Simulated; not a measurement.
Input (B97M-V/def2-TZVPD):

Input:
```yaml
crystal:
  periodic: [false, false, false]
  atoms:
    - {symbol: Sb, position_ang: [-0.00000000, -0.00000000, -1.02416695]}
    - {symbol: Br, position_ang: [0.00000000, 0.00000000, 1.49235756]}
basis:
  gaussian:
    orbitals: def2-TZVPD
hamiltonian:
  xc: {name: B97M-V}
magnetization: {spin_polarized: true, initial_magnetization: 2}
output: {forces: true}
```

End of the output:

```
integrals: 0.05 GiB planned
833 factors; their error is unknown
mean field: 0.53 GiB planned
mean field evaluation 1: about -76571.3306 eV, gradient 7.4e0 eV
mean field evaluation 2: about -76570.0394 eV, gradient 1.6e1 eV
mean field evaluation 4: about -76571.7424 eV, gradient 1.0e0 eV
mean field evaluation 8: about -76571.7410 eV, gradient 2.7e-2 eV
mean field evaluation 16: about -76571.7410 eV, gradient 1.9e-5 eV
mean field -76571.74101309 eV, -2813.9595800409 hartree, gradient 1.9e-5 eV, S^2 2.004381; 0 other end points of the search recorded, 0 dependent functions left out
the calculation of the forces begins
reference -76571.74107353 eV, -2813.9595822619 hartree; 30, 28 occupied and 83, 85 virtual orbitals, 833 factors
Total energy: -76571.74107353 eV, -2813.9595822619 hartree
Atom 0 at    -0.000000    -0.000000    -1.024167 Å, force     0.000000     0.000000     0.182158 eV/Å
Atom 1 at     0.000000     0.000000     1.492358 Å, force     0.000000     0.000000    -0.182158 eV/Å
Dipole moment:    -0.000000     0.000000    -0.413572 e Å
```
